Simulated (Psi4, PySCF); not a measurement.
Psi4 was given this input:
```
memory 2 GB

molecule mol {
1 1
C    -0.079431    0.610480   -0.069171
O     0.086953    1.816004   -0.069171
O    -1.315880    0.040884   -0.069171
H    -1.947077    0.789502   -0.069171
C     0.994345   -0.436828   -0.069171
H     1.968758    0.047785   -0.069171
H     0.889230   -1.072433    0.812576
H     0.889230   -1.072433   -0.950918
H    -1.486130   -0.722963    0.553366
}

set {
  basis 6-31g*
  reference rhf
  scf_type pk
  puream true
  d_convergence 1e-8
}

energy('scf')
print_variables()
```

Task: Give the equivalent PySCF input.

Result: This is not unique; one that fits is 
```python
from pyscf import gto, scf

mol = gto.M(
    atom='''
C    -0.079431    0.610480   -0.069171
O     0.086953    1.816004   -0.069171
O    -1.315880    0.040884   -0.069171
H    -1.947077    0.789502   -0.069171
C     0.994345   -0.436828   -0.069171
H     1.968758    0.047785   -0.069171
H     0.889230   -1.072433    0.812576
H     0.889230   -1.072433   -0.950918
H    -1.486130   -0.722963    0.553366
''',
    basis='6-31g*',
    charge=1,
    spin=0,
    verbose=4,
)

mf = scf.RHF(mol)
mf.kernel()
```

Both were run: Psi4 gave -228.047410 Eh and PySCF -228.047410 Eh, 0.000 mEh apart.
